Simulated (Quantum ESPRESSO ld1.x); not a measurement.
Results of a calculation; reference values are marked as such.
Question: The aim is neutral americium in [Rn] 5f7 7s2. What will ld1.x (Quantum ESPRESSO 7.5) do with this input?

```
 &input
    zed=95.0,
    iswitch=1,
    rel=0,
    lsd=1,
    dft='HF',
    config='[Rn] 5f7 7s2',
    verbosity='high',
    prefix='ld1',
    max_out_wfc=37,
    file_charge='ld1.rho',
 /
```

Answer: Refused. The program stops in ld1_setup with "HF not implemented yet": ld1.x has no Hartree-Fock; KLI and OEP are its exact-exchange options.

Output (excerpt):

```
     Program LD1 v.7.5 starts

 %%%%%%%%%%%%%%%%%%%%%%%%%%%%%%%%%%%%%%%%%%%%%%%%%%%%%%%%%%%%%%%%%%%%%%%%%%%%%%
     Error in routine ld1_setup (1):
     HF not implemented yet
 %%%%%%%%%%%%%%%%%%%%%%%%%%%%%%%%%%%%%%%%%%%%%%%%%%%%%%%%%%%%%%%%%%%%%%%%%%%%%%

     stopping ...
```

Run on one thread of a shared host, so times are rough (Intel(R) Xeon(R) Processor @ 2.60GHz): 0.28 s of CPU time, 0.89 s wall, peak memory 26 MiB.
